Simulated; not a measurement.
Reactions of CH$_{3}$ClF$_{2}$Si, SMILES `C[Si](F)(F)Cl`.

Computed with an electronic-structure code on PBE0-D4/def2-TZVP structures; ΔE is electronic, products minus reactants. CBS: MP2 limit from def2 TZ/QZ plus the TZ coupled-cluster correction, frozen cores. This one scheme is used for every species. DFT in def2-TZVPP. Elements past krypton have def2 core potentials. For Br, Sn outer-core shells are correlated without core-valence functions, which leaves a few kJ/mol of doubt a bond. Scalar relativity is left out up to krypton. One conformer a species, not always the lowest.

```tsv
reaction	ωB97X-V (kJ/mol)	PBE-D4 (kJ/mol)	HF/CBS(def2) (kJ/mol)	CCSD(T)/CBS(def2) (kJ/mol)
`C[Si](F)(F)Cl` + `BO[SiH3]` → `BO[SiH2]C` + `F[SiH](F)Cl`	11	10	10	9
`C[Si](F)(F)Cl` + `[SnH4]` → `C[Si](F)(F)[SnH3]` + HCl	99	85	116	93
`C[Si](F)(F)Cl` + HBr → `F[Si](F)(Cl)Br` + CH₄	-71	-72	-74	-74
`C[Si](F)(F)Cl` + NH₃ → `C[Si](N)(F)Cl` + H–F	85	80	97	82
`C[Si](F)(F)Cl` + `N=C(O)F` → `C/N=C(/O)F` + `F[SiH](F)Cl`	88	88	82	89
`C[Si](F)(F)Cl` + `[OH][AlH2]` → `C[Si](F)(F)[O][AlH2]` + HCl	-38	-27	-58	-42
`C[Si](F)(F)Cl` + H₂ → `F[SiH](F)Cl` + CH₄	-9	-5	-31	-8
`C[Si](F)(F)Cl` + `S[SiH2]Cl` → `F[Si](F)(Cl)S[SiH2]Cl` + CH₄	-46	-52	-34	-48
`C[Si](F)(F)Cl` + `C=O` → `C[Si](F)(F)C=O` + HCl	126	120	138	127
`C[Si](F)(F)Cl` + CH₃SH → `CS[Si](F)(F)Cl` + CH₄	-48	-54	-39	-49
```

Largest T1 diagnostic: 0.015, for `C=O`.

Wall-clock times of runs on species here (2 to 11 atoms): PBE-D4/def2-TZVPP single point (24 runs), 0.1 to 6.5 s each on 2 to 4 threads, plus one NVIDIA H100 GPU for one of the runs; PBE0-D4/def2-TZVP vibrational analysis (20 runs), 0.15 s to 3.4 min each on 2 to 4 threads. They ran on various AMD EPYC, Arm Neoverse and Intel Xeon processors (where recorded). Some hosts and some GPUs were shared, and the program was a development build.
